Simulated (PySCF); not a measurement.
Unrelated species, one level of theory. Computed with TDDFT CAM-B3LYP/def2-SVPD, vertical, gas phase, core orbitals frozen in the response in PySCF 2.14.0, density-fitted response routines. Geometries: GFN2-xTB; one conformer of each isolated species. Triplets are in the Tamm–Dancoff approximation. 'Strongest' means the level of largest summed f among the lowest 8 singlets; it needn't be the same kind of state in each. Ions are computed without counter-ions or solvent.

Problem. Rank by computed lowest singlet excitation energy, lowest first.
A. `O=CO[C@@H]1C=C(F)C1`
B. `c1c(c(pcp1)C#N)C#N`
C. `O=C(O)/C=C1\C[C@@H]1F`
D. `C1C=C([C@@H]1F)OC=O`
E. `C[NH3+]`
F. `CO[C@@H](C)[SiH](Cl)Cl`

Solution. B (3.99 eV), C (4.89 eV), D (5.68 eV), A (5.94 eV), F (7.29 eV), E (10.61 eV).

```json
{"SMILES": "N#Cc1cpcpc1C#N", "S1 (eV)": "3.99", "T1 (eV)": "2.62", "HOMO (eV)": "-9.37", "first f ≥ 0.01 (nm)": "311", "strongest (eV)": "5.35", "gap (eV)": "6.77", "S1 mainly": "H→L+1 (47%)"}
{"SMILES": "O=C(O)/C=C1\\C[C@@H]1F", "S1 (eV)": "4.89", "T1 (eV)": "3.81", "HOMO (eV)": "-9.69", "first f ≥ 0.01 (nm)": "209", "strongest (eV)": "6.45", "gap (eV)": "8.91", "S1 mainly": "H→L (85%)"}
{"SMILES": "O=COC1=CC[C@H]1F", "S1 (eV)": "5.68", "T1 (eV)": "4.19", "HOMO (eV)": "-8.97", "first f ≥ 0.01 (nm)": "200", "strongest (eV)": "6.20", "gap (eV)": "9.20", "S1 mainly": "H-1→L (79%)"}
{"SMILES": "O=CO[C@@H]1C=C(F)C1", "S1 (eV)": "5.94", "T1 (eV)": "4.53", "HOMO (eV)": "-9.12", "first f ≥ 0.01 (nm)": "171", "strongest (eV)": "7.27", "gap (eV)": "10.07", "S1 mainly": "H-1→L (56%)"}
{"SMILES": "CO[C@@H](C)[SiH](Cl)Cl", "S1 (eV)": "7.29", "T1 (eV)": "7.01", "HOMO (eV)": "-9.15", "first f ≥ 0.01 (nm)": "167", "strongest (eV)": "8.44", "gap (eV)": "10.21", "S1 mainly": "H→L+1 (55%)"}
{"SMILES": "C[NH3+]", "S1 (eV)": "10.61", "T1 (eV)": "10.32", "HOMO (eV)": "-18.78", "first f ≥ 0.01 (nm)": "100", "strongest (eV)": "12.42", "gap (eV)": "14.17", "S1 mainly": "H-1/H→L (≥97%)"}
```

H and L stand for HOMO and LUMO. A slash joins orbitals within 0.01 eV of each other, whose weights are summed (≥ marks a lower bound).

Mean S1 by what the SMILES shows (count): single bonds only 8.95 eV (2); a double or triple bond but no aromatic ring 5.50 eV (3).

- `N#Cc1cpcpc1C#N`: Löwdin shares by element: HOMO carbon 35% or more, phosphorus 17% or more, nitrogen 13% or more (atoms not listed hold the other 35%); LUMO phosphorus 38%, carbon 29% or more (atoms not listed hold the other 33%).
- `O=C(O)/C=C1\C[C@@H]1F`: Löwdin shares by element: HOMO oxygen 55%, carbon 18% or more (atoms not listed hold the other 28%); LUMO carbon 57% or more, oxygen 13% or more (atoms not listed hold the other 29%).
- `O=COC1=CC[C@H]1F`: Löwdin shares by element: HOMO carbon 66% or more, oxygen 14% or more (atoms not listed hold the other 20%); LUMO carbon 54% or more, oxygen 21% or more (atoms not listed hold the other 25%).
- `O=CO[C@@H]1C=C(F)C1`: Löwdin shares by element: HOMO carbon 58% or more, fluorine 10%, oxygen 6% or more (atoms not listed hold the other 26%); LUMO carbon 38% or more, oxygen 33% (atoms not listed hold the other 28%).
- `CO[C@@H](C)[SiH](Cl)Cl`: Löwdin shares by element: HOMO oxygen 49%, carbon 29% (atoms not listed hold the other 22%); LUMO chlorine 37%, silicon 22%, carbon 8% or more (atoms not listed hold the other 33%).
- `C[NH3+]`: Löwdin shares by element: HOMO (one of a set within 0.03 eV) carbon 46%, hydrogen 36% or more, nitrogen 10%; LUMO hydrogen 49% or more, nitrogen 24% (atoms not listed hold the other 28%).

Timing: 6 timed runs behind this (TDDFT CAM-B3LYP/def2-SVPD; inputs of 8 to 15 atoms) took 4.8 s to 2 min of wall time each (median 64 s), on one thread of Arm Neoverse N1 or Arm Neoverse V1 (where recorded). Some hosts were shared, so the times are rough.
